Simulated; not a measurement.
Values are calculated unless marked as measured or tabulated.
The calcium ion Ca3+, configuration [Ne] 3s2 3p5.

Level of theory: non-relativistic Kohn-Sham, B86b exchange with PBE correlation, spin-polarised, spherical densities, point nucleus; open shells are filled with parallel spins first (a radial shooting solver on a logarithmic mesh with Libxc functionals).

Energy parts (hartree):
part                       energy
total                  -675.02084
kinetic                 674.40457
electron-nucleus      -1576.89486
Hartree                 262.54932
exchange-correlation    -35.07988

Orbitals (lengths in bohr, moments of r in powers of bohr):
1s up: occ. 1; eigenvalue (hartree) -145.7436; <r^4> 0.0001656
1s down: occ. 1; eigenvalue (hartree) -145.7324; <r^4> 0.0001656
2s up: occ. 1; eigenvalue (hartree) -16.40843; <r^4> 0.04476
2s down: occ. 1; eigenvalue (hartree) -16.39920; <r^4> 0.04466
2p up: occ. 3; eigenvalue (hartree) -13.61371; <r^4> 0.03690
2p down: occ. 3; eigenvalue (hartree) -13.60008; <r^4> 0.03682
3s up: occ. 1; eigenvalue (hartree) -2.92378; <r^4> 3.359
3s down: occ. 1; eigenvalue (hartree) -2.87068; <r^4> 3.416
3p up: occ. 3; eigenvalue (hartree) -2.21715; <r^4> 4.763
3p down: occ. 2; eigenvalue (hartree) -2.16660; <r^4> 4.899

The highest occupied level is 3p down at -58.956 eV. The spin density at the nucleus is -0.0363 e/bohr^3 (1s -0.2287, 2s 0.0891, 3s 0.1033), a Fermi contact field of -1.9 T. Summed over all electrons, <r^2> = 12.54 bohr^2, which gives a Langevin (diamagnetic) susceptibility term of -9.93 x 10^-6 cm^3/mol. The density falls to 0.001 e/bohr^3 at r = 2.81 bohr. The electron density at the nucleus is 5330 e/bohr^3. Virial ratio -V/T = 2.00091. For comparison, the ionisation energy in NIST's Atomic Spectra Database is 67.273 eV (semi-empirical). In exact Kohn-Sham theory the highest level is minus the ionisation energy, but local and semilocal functionals leave it too shallow, through self-interaction and a potential that decays too fast; potentials with the right tail come closer.

Time and hardware: the calculation behind this took 0.07 s of wall time on one thread (processor not recorded).
